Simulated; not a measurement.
Calculated with an electronic-structure code (gas phase, PBE0-D4/def2-TZVP geometries, no zero-point term in ΔE). CCSD(T)/CBS is the MP2 limit (def2-TZVPP, def2-QZVPP) plus CCSD(T) − MP2 in def2-TZVPP, frozen cores. Functionals use def2-TZVPP. B3LYP here is the variant with VWN-RPA as its local correlation; programs differ in this. Open shells (•) are unrestricted, without spin–orbit coupling. Each species was taken in one conformer, which may not be the lowest.

Consider the homolysis of the Si–Si bond: `O[SiH](O)[SiH](O)F` → `O[SiH]F`• + `O[SiH]O`•.

`O[SiH](O)[SiH](O)F`:

Cartesian coordinates in Å:
```
O 0.219 0.475 -2.171
Si 0.770 0.051 -0.679
O 1.053 1.355 0.302
Si -0.818 -1.052 0.665
O -1.487 0.093 1.625
F -0.063 -2.164 1.537
H -0.645 0.884 -2.236
H 2.034 -0.669 -0.972
H 1.783 1.940 0.091
H -1.940 -1.742 -0.013
H -0.907 0.827 1.850
```

`O[SiH]F`•:

```xyz
5

O    -0.596    0.939    0.016
Si    0.390   -0.321    0.359
F     0.916   -1.006   -0.992
H    -0.239    1.701   -0.444
H    -0.471   -1.313    1.062
```

`O[SiH]O`•:

Z-matrix (Å, degrees):
```
Si
O 1 1.641
O 1 1.652 2 107.5
H 1 1.496 2 104.2 3 119.1
H 2 0.959 1 117.2 3 48.6
H 3 0.958 1 117.1 2 -159.0
```

```csv
level,ΔE (kJ/mol),difference from CCSD(T)/CBS
PBE-D4,320.2,-25.5
BLYP-D4,312.6,-33.1
r2SCAN-D4,312.8,-32.9
B97M-V,338.4,-7.3
PBE0-D4,327.6,-18.1
B3LYP-D4,324.2,-21.5
B2PLYP,321.3,-24.4
PBE-QIDH,333.4,-12.3
r2SCAN,310.0,-35.7
r2SCANh,311.1,-34.6
RPA@PBE/def2-TZVPP,320.0,-25.7
CCSD/def2-SVP,326.7,-19.0
CCSD(T)/def2-SVP,330.3,-15.4
HF/def2-QZVPP,247.9,-97.8
MP2/def2-QZVPP,338.1,-7.6
HF/CBS(def2),247.4,-98.3
CCSD(T)/CBS,345.7,0
```

Question: What do rigid-rotor, harmonic-oscillator terms from PBE0-D4/def2-TZVP frequencies (298.15 K, 1 bar) make of the CCSD(T)/CBS value? (An estimate is asked.)

Answer: The calculation gave: ΔZPE = -12.4 kJ/mol, ΔH = +335.4 kJ/mol, ΔS = 179 J/(mol·K), ΔG = +282.0 kJ/mol. Open shells count their whole term as degenerate. Modes under 50 cm⁻¹ make the entropy rough.

Largest T1 diagnostic among the species: 0.015.

At CCSD(T), def2-SVP lies −15.4 kJ/mol from the extrapolated value and def2-TZVPP −8.7 kJ/mol: correlation converges slowly with the basis, and small sets miss more of it in the bonded molecule than in its fragments. Leaving LDA and LC-ωPBE aside and taking each functional with its dispersion term where it has one, the values, not all of them listed here, spread over 34.7 kJ/mol, from BLYP-D4 to ωB97X-V. LDA lies +48.1 kJ/mol from PBE without D4, its usual overbinding. In def2-TZVPP, CCSD(T) changes the Hartree–Fock value by +86.0 kJ/mol (the triples alone add +5.1 kJ/mol) and MP2 by +83.2 kJ/mol; breaking electron pairs costs correlation energy, which Hartree–Fock lacks.

CCSD(T)/CBS has its own doubt, a few kJ/mol and more with outer-core shells, so smaller differences from it don't rank the levels.

Wall times of runs on species here (5 to 11 atoms): BLYP-D4/def2-TZVPP single point (3 runs), 1.5 to 5.5 s each on 2 to 4 threads; LC-wPBE/def2-TZVPP single point, 2.9 s on 4 threads; B3LYP-D4/def2-TZVPP single point (3 runs), 2.5 to 8.5 s each on 2 to 4 threads; wB97X-V/def2-TZVPP single point (3 runs), 4.5 to 18 s each on 2 to 4 threads; PBE0-D4/def2-TZVP relaxation (3 runs), 33 to 82 s each on 2 to 4 threads; PBE0-D4/def2-TZVP vibrational analysis (3 runs), 32 s to 2.9 min each on 2 to 4 threads. The processor was Arm Neoverse V2 (where recorded). Some hosts were shared, and the program was a development build.
